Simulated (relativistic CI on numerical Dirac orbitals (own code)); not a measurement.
# Slater and spin-orbit integrals, Mc²²⁺

Method of calculation: Dirac-Coulomb-Breit CI, orbitals from a KLI potential per configuration, QED by a radiative potential, unscaled Slater integrals (own radial code, finite nucleus).

Slater integrals F^k, G^k are unscaled and averaged over j, outside the closed core [Xe] 4f14 5d10 6p6; ζ comes from projecting the Hamiltonian with its Breit term on Σ l·s of the shell.

- 5f7 6s2: F^2(5f,5f) = 170700, F^4(5f,5f) = 115820, F^6(5f,5f) = 87045, ζ(5f) = 21275 cm⁻¹; <r>(5f) = 0.5979, <r^2>(5f) = 0.4076 (bohr units).
- 5f9: F^2(5f,5f) = 169470, F^4(5f,5f) = 114930, F^6(5f,5f) = 86337, ζ(5f) = 20839 cm⁻¹; <r>(5f) = 0.6024, <r^2>(5f) = 0.4138 (bohr units).
- 5f8 6s: F^2(5f,5f) = 170090, F^4(5f,5f) = 115370, F^6(5f,5f) = 86691, ζ(5f) = 21056, G^3(5f,6s) = 65396 cm⁻¹; <r>(5f) = 0.6002, <r^2>(5f) = 0.4107, <r>(6s) = 0.7916, <r^2>(6s) = 0.6951 (bohr units).

Averages of the first 6 configurations, taken without configuration mixing, which lowers the lowest level and can move excited configurations by several eV; other configurations of the list can lie among them:

```csv
Configuration,Parity,States,Average energy above the lowest level (eV)
5f7 6s2,odd,3432,34.0
5f9,odd,2002,113.6
5f8 6s,even,6006,72.4
5f8 7s,even,6006,352.8
5f5 6s2 7s2,odd,2002,535.7
5f7 7s2,odd,3432,602.4
```

Time and hardware: the calculation behind this took 1.9 s (wall time) on one thread (processor not recorded).
